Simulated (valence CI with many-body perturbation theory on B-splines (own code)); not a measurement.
# Forbidden lines of Cf²⁷⁺

Method: valence CI with perturbative core correlation (CI+MBPT): three valence electrons over a frozen Dirac-Fock core [Xe] 4f14, a basis of 9 s, 9 p, 10 d, 8 f, 5 g, 3 h, 1 i functions for each j, with the one-electron correlation potential Σ1, the two-electron term Σ2, the three-electron term Σ3, Breit, model QED; selected CI, second order for the rest (own B-spline code, finite nucleus).

No measured spectrum was set against this ion. As an estimate, large intervals hold to a few tenths of a per cent, small ones and those within an open d or f shell to about a per cent. Only levels of the ground parity were solved; by the run's estimate the other parity begins above the list, which can be wrong where configurations are misplaced.

Lines 1 to 50 of 54 in falling wavelength, among levels below 462720 cm⁻¹, chosen from the decays that carry over 1 % of a level's rate. Wavelengths and rates use the calculated energies. Electric multipoles are in the length gauge, E1 and E2 with the static RPA response of the core. S is in atomic units (e²a₀⁴ for E2 and M2, e²a₀⁶ for E3), for M1 in squared Bohr magnetons. Weak lines are less certain than strong ones. Lines between different terms over intervals too small for the method are left out, as are lines whose strength nearly cancels. The highest levels of a list are the least certain.

Levels are named by their leading jj configuration (3d3/2^4 stands for four electrons in 3d with j = 3/2), which in mixed levels can hold well under half, so a name can repeat and another be missing. Letters in brackets count levels of one name in rising energy.

```csv
λ vac (Å),Upper,Lower,Type,A (s⁻¹),S (a.u.)
4757,(5d3/2^2 5d5/2) J=7/2,(5d3/2^2 5d5/2) J=5/2 [a],M1,1.15e+02,3.68e+00
4573,(5d3/2^2 5d5/2) J=9/2,(5d3/2^2 5d5/2) J=5/2 [a],E2,1.02e-04,1.83e-03
2189,(5d3/2^2 5d5/2) J=5/2 [b],(5d3/2^2 5d5/2) J=7/2,M1,9.64e+01,2.25e-01
1807,(5d3/2^2 5d5/2) J=5/2 [b],(5d3/2^2 5d5/2) J=3/2,M1,4.81e+02,6.32e-01
1525,(5d3/2 5d5/2^2) J=3/2 [b],(5d3/2 5d5/2^2) J=3/2 [a],M1,6.16e+02,3.24e-01
1499,(5d3/2^2 5d5/2) J=5/2 [b],(5d3/2^2 5d5/2) J=5/2 [a],M1,1.50e+02,1.13e-01
1150,(5d5/2^3) J=3/2,(5d3/2 5d5/2^2) J=3/2 [b],M1,2.03e+03,4.59e-01
1145,(5d3/2 5d5/2^2) J=3/2 [a],(5d3/2^2 5d5/2) J=5/2 [b],M1,1.60e+03,3.56e-01
1048,(5d3/2 5d5/2^2) J=5/2 [a],(5d3/2^2 5d5/2) J=5/2 [b],M1,8.81e+03,2.26e+00
926.6,(5d5/2^3) J=5/2,(5d3/2 5d5/2^2) J=3/2 [b],M1,5.21e+03,9.23e-01
884.6,(5d3/2 5d5/2^2) J=5/2 [b],(5d3/2^2 5d5/2) J=5/2 [b],M1,1.12e+04,1.72e+00
871.9,(5d3/2 5d5/2^2) J=7/2 [b],(5d3/2^2 5d5/2) J=5/2 [b],M1,3.01e+03,5.92e-01
870.1,(5d3/2 5d5/2^2) J=7/2 [a],(5d3/2^2 5d5/2) J=7/2,M1,1.32e+04,2.58e+00
861.9,(5d5/2^3) J=9/2,(5d3/2 5d5/2^2) J=11/2,M1,2.90e+03,6.89e-01
851.9,(5d3/2^2 5d5/2) J=5/2 [a],(5d3/2^3) J=3/2,M1,3.86e+04,5.31e+00
806.1,(5d3/2 5d5/2^2) J=9/2,(5d3/2^2 5d5/2) J=9/2,M1,2.60e+04,5.04e+00
800.6,(5d3/2 5d5/2^2) J=9/2,(5d3/2^2 5d5/2) J=7/2,M1,1.54e+04,2.92e+00
788.5,(5d5/2^3) J=3/2,(5d3/2 5d5/2^2) J=5/2 [b],M1,3.25e+03,2.36e-01
776.6,(5d3/2^2 5d5/2) J=3/2,(5d3/2^3) J=3/2,M1,3.05e+04,2.12e+00
758.1,(5d3/2 5d5/2^2) J=3/2 [a],(5d3/2^2 5d5/2) J=1/2,M1,8.73e+03,5.64e-01
738.9,(5d5/2^3) J=9/2,(5d3/2 5d5/2^2) J=9/2,M1,3.35e+04,5.01e+00
735.5,(5d3/2 5d5/2^2) J=7/2 [a],(5d3/2^2 5d5/2) J=5/2 [a],M1,5.79e+04,6.84e+00
726.6,(5d3/2 5d5/2^2) J=1/2,(5d3/2^2 5d5/2) J=1/2,M1,5.12e+04,1.46e+00
722.5,(5d3/2^2 5d5/2) J=7/2,(5d3/2^3) J=3/2,E2,5.67e+01,7.97e-02
716.7,(5d3/2^2 5d5/2) J=1/2,(5d3/2^3) J=3/2,M1,1.15e+04,3.13e-01
716.7,(5d3/2^2 5d5/2) J=1/2,(5d3/2^3) J=3/2,E2,1.91e+02,6.46e-02
708.6,(5d3/2 5d5/2^2) J=5/2 [a],(5d3/2^2 5d5/2) J=7/2,M1,1.60e+03,1.27e-01
700.9,(5d3/2 5d5/2^2) J=3/2 [a],(5d3/2^2 5d5/2) J=3/2,M1,5.06e+04,2.59e+00
697.5,(5d3/2 5d5/2^2) J=11/2,(5d3/2^2 5d5/2) J=9/2,M1,1.68e+04,2.54e+00
692.4,(5d5/2^3) J=3/2,(5d3/2 5d5/2^2) J=5/2 [a],M1,2.85e+04,1.40e+00
688.2,(5d5/2^3) J=9/2,(5d3/2 5d5/2^2) J=7/2 [a],M1,4.77e+04,5.77e+00
684.3,(5d5/2^3) J=5/2,(5d3/2 5d5/2^2) J=7/2 [b],M1,1.04e+04,7.38e-01
681.2,(5d5/2^3) J=3/2,(5d3/2 5d5/2^2) J=1/2,M1,2.14e+04,1.00e+00
676.7,(5d5/2^3) J=5/2,(5d3/2 5d5/2^2) J=5/2 [b],M1,1.57e+04,1.08e+00
673.9,(5d3/2 5d5/2^2) J=1/2,(5d3/2^2 5d5/2) J=3/2,M1,3.13e+03,7.09e-02
663.2,(5d3/2 5d5/2^2) J=5/2 [a],(5d3/2^2 5d5/2) J=3/2,M1,2.90e+04,1.88e+00
655.6,(5d5/2^3) J=3/2,(5d3/2 5d5/2^2) J=3/2 [a],M1,3.35e+04,1.40e+00
654.0,(5d3/2 5d5/2^2) J=3/2 [b],(5d3/2^2 5d5/2) J=5/2 [b],M1,2.75e+04,1.14e+00
649.2,(5d3/2 5d5/2^2) J=3/2 [a],(5d3/2^2 5d5/2) J=5/2 [a],M1,2.24e+04,9.08e-01
630.0,(5d3/2 5d5/2^2) J=5/2 [b],(5d3/2^2 5d5/2) J=7/2,M1,1.36e+04,7.58e-01
626.8,(5d3/2 5d5/2^2) J=7/2 [b],(5d3/2^2 5d5/2) J=9/2,M1,7.54e+03,5.51e-01
623.5,(5d3/2 5d5/2^2) J=7/2 [b],(5d3/2^2 5d5/2) J=7/2,M1,9.12e+03,6.56e-01
616.7,(5d3/2 5d5/2^2) J=5/2 [a],(5d3/2^2 5d5/2) J=5/2 [a],M1,4.40e+03,2.30e-01
604.6,(5d5/2^3) J=5/2,(5d3/2 5d5/2^2) J=5/2 [a],M1,2.92e+04,1.44e+00
576.4,(5d5/2^3) J=5/2,(5d3/2 5d5/2^2) J=3/2 [a],M1,3.14e+04,1.34e+00
556.3,(5d3/2 5d5/2^2) J=5/2 [b],(5d3/2^2 5d5/2) J=5/2 [a],M1,1.50e+03,5.74e-02
551.3,(5d3/2 5d5/2^2) J=7/2 [b],(5d3/2^2 5d5/2) J=5/2 [a],M1,1.45e+03,7.20e-02
543.2,(5d3/2^2 5d5/2) J=5/2 [b],(5d3/2^3) J=3/2,M1,3.61e+03,1.29e-01
543.2,(5d3/2^2 5d5/2) J=5/2 [b],(5d3/2^3) J=3/2,E2,1.24e+02,3.15e-02
522.0,(5d5/2^3) J=5/2,(5d3/2 5d5/2^2) J=7/2 [a],M1,1.70e+04,5.39e-01
```

Timing: the calculation behind this took 76 s of wall time on one thread of Arm Neoverse V1. The host was shared with other jobs, which can slow a run.
